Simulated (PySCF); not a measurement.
C$_{3}$H$_{6}$O$_{2}$ (SMILES CC1OCO1), singlet, at a GFN2-xTB geometry; MP2/def2-SVP run with PySCF.

PySCF was given this input:
```python
from pyscf import gto, scf, mp

mol = gto.M(
    atom='''
C    -1.669133    0.576172    0.025410
C    -0.461834   -0.281514    0.338319
O     0.235937   -0.762860   -0.804025
C     1.363231   -0.067293   -0.323753
O     0.675425    0.439718    0.796572
H    -1.385486    1.376011   -0.653416
H    -2.051010    1.003843    0.947747
H    -2.432365   -0.039665   -0.441132
H    -0.724604   -1.101474    1.026531
H     1.715222    0.716185   -1.009052
H     2.193759   -0.733959   -0.050910
''',
    basis='def2-svp',
    charge=0,
    spin=0,
    verbose=4,
    max_memory=1800,
)

mf = scf.RHF(mol)
mf.kernel()

pt = mp.MP2(mf, frozen=5)
pt.kernel()
print('E(MP2) = %.10f' % pt.e_tot)
```

The log (banner, timings and long lists left out):

```
PySCF version 2.14.0

[INPUT] verbose = 4
[INPUT] num. atoms = 11
[INPUT] num. electrons = 40
[INPUT] charge = 0
[INPUT] spin (= nelec alpha-beta = 2S) = 0
[INPUT] symmetry False subgroup None
[INPUT] Mole.unit = angstrom
[INPUT] Symbol           X                Y                Z      unit          X                Y                Z       unit  Magmom
[INPUT]  1 C     -1.669133000000   0.576172000000   0.025410000000 AA   -3.154204235474   1.088807280643   0.048017940825 Bohr   0.0
[INPUT]  2 C     -0.461834000000  -0.281514000000   0.338319000000 AA   -0.872739775012  -0.531984360231   0.639330252737 Bohr   0.0
[INPUT]  3 O      0.235937000000  -0.762860000000  -0.804025000000 AA    0.445856312652  -1.441596471386  -1.519387047303 Bohr   0.0
[INPUT]  4 C      1.363231000000  -0.067293000000  -0.323753000000 AA    2.576133234517  -0.127165340100  -0.611804502006 Bohr   0.0
[INPUT]  5 O      0.675425000000   0.439718000000   0.796572000000 AA    1.276368267684   0.830946592041   1.505302918497 Bohr   0.0
[INPUT]  6 H     -1.385486000000   1.376011000000  -0.653416000000 AA   -2.618189089419   2.600283934389  -1.234777285409 Bohr   0.0
[INPUT]  7 H     -2.051010000000   1.003843000000   0.947747000000 AA   -3.875847178744   1.896988342062   1.790982265378 Bohr   0.0
[INPUT]  8 H     -2.432365000000  -0.039665000000  -0.441132000000 AA   -4.596503684978  -0.074955986731  -0.833618664782 Bohr   0.0
[INPUT]  9 H     -0.724604000000  -1.101474000000   1.026531000000 AA   -1.369303108764  -2.081484193329   1.939862448376 Bohr   0.0
[INPUT] 10 H      1.715222000000   0.716185000000  -1.009052000000 AA    3.241299822829   1.353393504522  -1.906831925445 Bohr   0.0
[INPUT] 11 H      2.193759000000  -0.733959000000  -0.050910000000 AA    4.145603693300  -1.386981496660  -0.096205957002 Bohr   0.0

nuclear repulsion = 192.165667135819
number of shells = 48
number of NR pGTOs = 162
number of NR cGTOs = 100
basis = def2-svp
ecp = {}

******** <class 'pyscf.scf.hf.RHF'> ********
method = RHF
initial guess = minao
damping factor = 0
level_shift factor = 0
DIIS = <class 'pyscf.scf.diis.CDIIS'>
diis_start_cycle = 1
diis_space = 8
diis_damp = 0
SCF conv_tol = 1e-09
SCF conv_tol_grad = None
SCF max_cycles = 50
direct_scf = True
direct_scf_tol = 1e-13
Set gradient conv threshold to 3.16228e-05
Initial guess from minao.
init E= -267.60265862215
  HOMO = -0.271642047522758  LUMO = 0.129762869733846  gap/eV = 10.92278
cycle= 1 E= -266.422175148669  delta_E= 1.18  |g|= 0.806  |ddm|= 3.21
  HOMO = -0.401866821503957  LUMO = 0.163369593402522  gap/eV = 15.38087
cycle= 2 E= -266.534222456512  delta_E= -0.112  |g|= 0.453  |ddm|= 0.869
  HOMO = -0.410628893052692  LUMO = 0.181490681311106  gap/eV = 16.11239
cycle= 3 E= -266.572313221485  delta_E= -0.0381  |g|= 0.0593  |ddm|= 0.366
  HOMO = -0.403965083510892  LUMO = 0.184913766505399  gap/eV = 16.02421
cycle= 4 E= -266.573493879318  delta_E= -0.00118  |g|= 0.0164  |ddm|= 0.0855
  HOMO = -0.408719065803274  LUMO = 0.184710571549808  gap/eV = 16.14804
cycle= 5 E= -266.57357689977  delta_E= -8.3e-05  |g|= 0.00354  |ddm|= 0.0272
  HOMO = -0.408570774045333  LUMO = 0.184700416910121  gap/eV = 16.14373
cycle= 6 E= -266.573583299281  delta_E= -6.4e-06  |g|= 0.00088  |ddm|= 0.00995
  HOMO = -0.408729526047017  LUMO = 0.184723908903124  gap/eV = 16.14869
cycle= 7 E= -266.573583728945  delta_E= -4.3e-07  |g|= 0.000208  |ddm|= 0.00257
  HOMO = -0.408752499626179  LUMO = 0.184720807242796  gap/eV = 16.14923
cycle= 8 E= -266.573583749375  delta_E= -2.04e-08  |g|= 5.45e-05  |ddm|= 0.000456
  HOMO = -0.408752214600953  LUMO = 0.184721959318992  gap/eV = 16.14925
cycle= 9 E= -266.573583750508  delta_E= -1.13e-09  |g|= 1.03e-05  |ddm|= 0.000101
  HOMO = -0.408752273405264  LUMO = 0.184721841484234  gap/eV = 16.14925
cycle= 10 E= -266.573583750561  delta_E= -5.31e-11  |g|= 2.8e-06  |ddm|= 2.58e-05
  HOMO = -0.408752592364874  LUMO = 0.184721794285339  gap/eV = 16.14926
Extra cycle  E= -266.573583750565  delta_E= -4.04e-12  |g|= 1.17e-06  |ddm|= 6.35e-06
converged SCF energy = -266.573583750565

******** <class 'pyscf.mp.mp2.RMP2'> ********
nocc = 15, nmo = 95
frozen orbitals 5
E(RMP2) = -267.345751628549  E_corr = -0.77216787798367
E(SCS-RMP2) = -267.334242025126  E_corr = -0.760658274561164
E_corr(same-spin) = -0.191472898868354
E_corr(oppo-spin) = -0.580694979115316
E(MP2) = -267.3457516285
```
